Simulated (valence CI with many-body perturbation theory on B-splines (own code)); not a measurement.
# Lv⁸⁴⁺: electric-dipole lines

Level of theory: configuration interaction combined with many-body perturbation theory (CI+MBPT): four valence electrons over a frozen Dirac-Fock core [Ar] 3d10, radial functions for each j: 11 s, 11 p, 10 d, 8 f, 5 g, 2 h, with the one-electron correlation potential Σ1 (screened to all orders), the two-electron term Σ2, the three-electron term Σ3, Breit, model QED; selected single and double excitations, second order for the rest, scaled by the run's own slope (own B-spline code, finite nucleus).

No measured spectrum was set against this ion. As an estimate, large intervals hold to a few tenths of a per cent, small ones and those within an open d or f shell to about a per cent. Among the levels kept, up to 450 cm⁻¹ of a level comes from second order outside the variational space, and about a tenth of that is noise between levels of different J, which matters for small intervals. The list stops below the first excitations out of the core. The start configuration was taken from a lighter ion of the sequence.

Lines 201 to 250 of 600 in falling wavelength, among levels below 3405.2 eV, chosen from the strongest by gf and those to the six lowest levels. Wavelengths and rates use the calculated energies. Electric multipoles are in the length gauge with retardation, E1 and E2 with the static RPA response of the core. Weak lines are less certain than strong ones. Lines between different terms over intervals too small for the method are left out, as are lines whose strength nearly cancels. Where a level lies close to another of its J and parity, the split of strength between their lines is uncertain. The highest levels of a list are the least certain.

Levels are named by their leading jj configuration (3d3/2^4 stands for four electrons in 3d with j = 3/2), which in mixed levels can hold well under half, so a name can repeat and another be missing. Letters in brackets count levels of one name in rising energy.

| λ vac (nm) | Upper | Lower | A (s⁻¹) | S (a.u.) |
| --- | --- | --- | --- | --- |
| 3.942 | (4s 4p1/2 4d3/2^2) J=3 | (4s 4p1/2 4p3/2 4d3/2) J=4 | 2.63e+10 | 5.57e-03 |
| 3.941 | (4p1/2^2 4p3/2 4d3/2) J=3 | (4p1/2^2 4p3/2^2) J=2 | 2.35e+10 | 4.96e-03 |
| 3.936 | (4s^2 4p3/2 4d3/2) J=1 | (4s^2 4p3/2^2) J=0 | 2.37e+10 | 2.14e-03 |
| 3.906 | (4s^2 4d3/2 4d5/2) J=2 | (4s^2 4p3/2 4d5/2) J=1 | 1.21e+10 | 1.77e-03 |
| 3.900 | (4s 4p1/2 4d3/2^2) J=2 [a] | (4s 4p1/2 4p3/2 4d3/2) J=2 [a] | 5.39e+10 | 7.89e-03 |
| 3.888 | (4s 4p1/2 4d3/2^2) J=2 [a] | (4s 4p1/2 4p3/2 4d3/2) J=1 [a] | 2.47e+10 | 3.58e-03 |
| 3.882 | (4s 4p1/2 4d3/2^2) J=1 [a] | (4s 4p1/2 4p3/2 4d3/2) J=1 [c] | 8.67e+10 | 7.51e-03 |
| 3.872 | (4s^2 4p1/2 4f5/2) J=3 | (4s^2 4p1/2 4d5/2) J=3 | 2.69e+10 | 5.38e-03 |
| 3.869 | (4s 4p1/2 4d3/2^2) J=1 [a] | (4s 4p1/2 4p3/2 4d3/2) J=2 [c] | 2.55e+10 | 2.19e-03 |
| 3.868 | (4s^2 4p3/2 4f5/2) J=3 | (4s^2 4p3/2 4d5/2) J=2 | 1.93e+10 | 3.86e-03 |
| 3.862 | (4s^2 4d3/2 4d5/2) J=3 | (4s^2 4p3/2 4d5/2) J=3 | 2.06e+10 | 4.11e-03 |
| 3.859 | (4s 4p1/2^2 4d3/2) J=2 | (4s 4p1/2^2 4p3/2) J=2 | 8.40e+10 | 1.19e-02 |
| 3.843 | (4s 4p1/2 4d3/2^2) J=1 [b] | (4s 4p1/2 4p3/2 4d3/2) J=2 [c] | 2.00e+10 | 1.68e-03 |
| 3.821 | (4s^2 4d3/2 4d5/2) J=2 | (4s^2 4p3/2 4d5/2) J=3 | 2.83e+10 | 3.90e-03 |
| 3.819 | (4s^2 4d3/2^2) J=2 | (4s^2 4p3/2 4d3/2) J=1 | 3.25e+10 | 4.47e-03 |
| 3.814 | (4s 4p1/2 4d3/2 4d5/2) J=3 | (4s 4p1/2 4p3/2 4d5/2) J=4 [a] | 2.08e+10 | 3.99e-03 |
| 3.800 | (4s^2 4d3/2^2) J=2 | (4s^2 4p3/2 4d3/2) J=3 | 1.90e+10 | 2.58e-03 |
| 3.796 | (4s 4p1/2 4d3/2^2) J=2 [b] | (4s 4p1/2 4p3/2 4d3/2) J=3 [c] | 4.10e+10 | 5.53e-03 |
| 3.794 | (4s 4p1/2 4d3/2^2) J=2 [b] | (4s 4p1/2 4p3/2 4d3/2) J=1 [c] | 2.75e+10 | 3.70e-03 |
| 3.785 | (4s^2 4p3/2 4d3/2) J=2 | (4s^2 4p3/2^2) J=2 | 2.83e+10 | 3.78e-03 |
| 3.783 | (4s 4p1/2 4d3/2 4d5/2) J=4 | (4s 4p1/2 4p3/2 4d5/2) J=4 [a] | 2.86e+10 | 6.87e-03 |
| 3.782 | (4s 4p1/2 4d3/2^2) J=2 [b] | (4s 4p1/2 4p3/2 4d3/2) J=2 [c] | 3.34e+10 | 4.46e-03 |
| 3.774 | (4s 4p1/2 4p3/2 4d3/2) J=3 [b] | (4s 4p1/2 4p3/2^2) J=3 | 3.41e+10 | 6.32e-03 |
| 3.770 | (4s^2 4d3/2^2) J=2 | (4s^2 4p3/2 4d3/2) J=2 | 4.32e+10 | 5.71e-03 |
| 3.755 | (4s^2 4p3/2 4d3/2) J=3 | (4s^2 4p3/2^2) J=2 | 1.26e+10 | 2.31e-03 |
| 3.750 | (4s 4p1/2 4d3/2^2) J=1 [a] | (4s 4p1/2 4p3/2 4d3/2) J=2 [b] | 2.12e+10 | 1.65e-03 |
| 3.746 | (4s 4p1/2 4d3/2^2) J=3 | (4s 4p1/2 4p3/2 4d3/2) J=3 [a] | 3.91e+10 | 7.11e-03 |
| 3.737 | (4s^2 4p3/2 4d3/2) J=1 | (4s^2 4p3/2^2) J=2 | 5.78e+10 | 4.47e-03 |
| 3.737 | (4s^2 4p3/2 4f5/2) J=3 | (4s^2 4p3/2 4d5/2) J=4 | 1.64e+10 | 2.95e-03 |
| 3.734 | (4s 4p1/2^2 4f5/2) J=3 | (4s 4p1/2^2 4d5/2) J=3 | 3.25e+10 | 5.85e-03 |
| 3.712 | (4s^2 4p3/2 4f5/2) J=4 | (4s^2 4p3/2 4d5/2) J=4 | 5.13e+10 | 1.17e-02 |
| 3.709 | (4s 4p1/2 4p3/2 4d3/2) J=2 [c] | (4s 4p1/2 4p3/2^2) J=3 | 2.90e+10 | 3.65e-03 |
| 3.709 | (4s 4p1/2 4p3/2 4d3/2) J=1 [d] | (4s 4p1/2 4p3/2^2) J=1 [a] | 1.48e+10 | 1.12e-03 |
| 3.687 | (4s 4p1/2 4p3/2 4d3/2) J=2 [d] | (4s 4p1/2 4p3/2^2) J=1 [a] | 1.20e+10 | 1.49e-03 |
| 3.684 | (4s 4p1/2 4d3/2^2) J=3 | (4s 4p1/2 4p3/2 4d3/2) J=2 [a] | 8.88e+09 | 1.53e-03 |
| 3.684 | (4s^2 4p1/2 4f5/2) J=2 | (4s^2 4p1/2 4d5/2) J=2 | 2.22e+10 | 2.74e-03 |
| 3.667 | (4s 4p1/2 4d3/2^2) J=2 [b] | (4s 4p1/2 4p3/2 4d3/2) J=2 [b] | 8.46e+09 | 1.03e-03 |
| 3.654 | (4s 4p1/2 4p3/2 4d3/2) J=0 [b] | (4s 4p1/2 4p3/2^2) J=1 [a] | 8.81e+10 | 2.12e-03 |
| 3.640 | (4s^2 4p1/2 4d3/2) J=1 | (4s^2 4p1/2 4p3/2) J=2 | 8.26e+07 | 5.90e-06 |
| 3.636 | (4s^2 4p3/2 4f5/2) J=1 | (4s^2 4p3/2 4d5/2) J=2 | 4.16e+10 | 2.96e-03 |
| 3.618 | (4s^2 4d3/2^2) J=0 | (4s^2 4p3/2 4d3/2) J=1 | 1.17e+11 | 2.74e-03 |
| 3.576 | (4s 4p1/2 4p3/2 4d3/2) J=3 [b] | (4s 4p1/2 4p3/2^2) J=2 [a] | 8.97e+09 | 1.42e-03 |
| 3.568 | (4s^2 4p1/2 4d3/2) J=1 | (4s^2 4p1/2 4p3/2) J=1 | 5.66e+10 | 3.80e-03 |
| 3.508 | (4s 4p1/2 4p3/2 4d3/2) J=1 [c] | (4s 4p1/2 4p3/2^2) J=2 [a] | 3.17e+10 | 2.02e-03 |
| 3.487 | (4s 4p1/2 4d3/2^2) J=0 | (4s 4p1/2 4p3/2 4d3/2) J=1 [a] | 9.97e+10 | 2.09e-03 |
| 3.372 | (4s 4p1/2 4d3/2^2) J=1 [b] | (4s 4p1/2 4p3/2 4d3/2) J=2 [a] | 1.87e+10 | 1.06e-03 |
| 3.367 | (4s 4p1/2 4d3/2^2) J=1 [b] | (4s 4p1/2 4p3/2 4d3/2) J=0 [a] | 1.61e+10 | 9.13e-04 |
| 3.266 | (4s 4p1/2 4p3/2 4d3/2) J=2 [d] | (4s 4p1/2 4p3/2^2) J=2 [a] | 1.19e+10 | 1.02e-03 |
| 3.259 | (4s^2 4p3/2 4f7/2) J=3 | (4s^2 4p3/2 4d5/2) J=3 | 1.45e+11 | 1.73e-02 |
| 3.243 | (4s^2 4p3/2 4f7/2) J=4 | (4s^2 4p3/2 4d5/2) J=3 | 4.95e+11 | 7.50e-02 |

Timing: the run behind this took 2.3 min on one thread of AMD EPYC 7R43 (Zen 3). The host was shared with other jobs.
